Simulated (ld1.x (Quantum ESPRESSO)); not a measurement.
# Ac PAW: all-electron and pseudo phase curves

Ac (Z = 89), PAW, made with ld1.x (Quantum ESPRESSO) 7.5 (PBEsol, scalar-relativistic). Core [Xe] 4f14 5d10, reference 5f0 6s2 6p6 6d1 7s1.75 7p0.25. Waves: 6s (bound): rcut 2.50, rcutus 2.65 bohr; 7s (bound): rcut 2.50, rcutus 2.65 bohr; 6p (bound): rcut 2.55, rcutus 3.20 bohr; 7p (bound): rcut 2.55, rcutus 3.20 bohr; 6d (bound): rcut 3.55, rcutus 4.55 bohr; 6d channel at 3.1 Ry: rcut 3.55, rcutus 4.55 bohr; 5f (bound, empty): rcut 1.85, rcutus 2.05 bohr; 5f channel at 0.4 Ry: rcut 1.85, rcutus 2.05 bohr. Local part: all-electron potential smoothed inside 4.02 bohr (lloc = -1). Core correction: Bessel-smoothed model core, default radius (core density twice the valence density). Augmentation charge: BESSEL, radius 1.95 bohr.

The phase is arctan(r·u′/u) with u = r·R(r), unwrapped; energies in Ry, scanned from -5 to 5 Ry. A pole is an energy at which the radial function vanishes at the test radius. The pseudo phase is shifted by a multiple of π to meet the all-electron one at the reference energy, and phase errors are pseudo minus all-electron; the curves can meet again beyond the range given. Levels narrower than the energy grid can be missing from the lists of poles.

For each channel, where are the poles, and over which energies does the pseudopotential scatter like the atom?

| channel | radius (bohr) | reference energy (Ry) | poles, all-electron | poles, pseudo | unbroken range about the reference energy with phases within 0.05 rad | phase error 1 Ry above the reference energy (rad) |
| --- | --- | --- | --- | --- | --- | --- |
| s | 4.98 | -0.31 | 0.06, 2.46 | 0.06, 2.41 | below 1.1 | -0.002 |
| p | 4.98 | -0.10 | -1.50, 0.67, 3.34 | -1.50, 0.67, 3.10 | below 1.6 | -0.002 |
| d | 4.98 | -0.19 | -0.04, 1.77, 4.73 | -0.03, 1.97, 4.91 | below 0.2 | +1.389 |
| f | 4.98 | -0.02 | 0.01, 1.33, 3.57 | 0.01, 1.34, 3.81 | below 2.1 | +0.001 |

Phases in the s channel:

```tsv
E (Ry)	all-electron	pseudo
-5.00	1.477	1.477
-4.74	1.474	1.474
-4.48	1.471	1.471
-4.22	1.468	1.468
-3.96	1.464	1.464
-3.70	1.460	1.460
-3.44	1.456	1.456
-3.18	1.450	1.450
-2.92	1.445	1.445
-2.66	1.437	1.437
-2.40	1.428	1.428
-2.14	1.418	1.418
-1.88	1.404	1.404
-1.62	1.386	1.386
-1.36	1.361	1.361
-1.10	1.320	1.320
-0.84	1.239	1.239
-0.58	0.980	0.980
-0.32	-0.846	-0.846
-0.06	-1.493	-1.493
0.20	-1.638	-1.638
0.46	-1.739	-1.739
0.72	-1.885	-1.887
0.98	-2.345	-2.364
1.24	-3.960	-3.992
1.50	-4.446	-4.456
1.76	-4.580	-4.587
2.02	-4.646	-4.652
2.28	-4.689	-4.695
2.54	-4.722	-4.730
2.80	-4.753	-4.764
3.06	-4.786	-4.804
3.32	-4.829	-4.866
3.58	-4.900	-5.008
3.84	-5.071	-5.824
4.10	-6.015	-7.460
4.36	-7.424	-7.686
4.62	-7.655	-7.762
4.88	-7.736	-7.804
```

Run time: the calculation behind this took 3.9 s of wall time on one thread (processor not recorded).
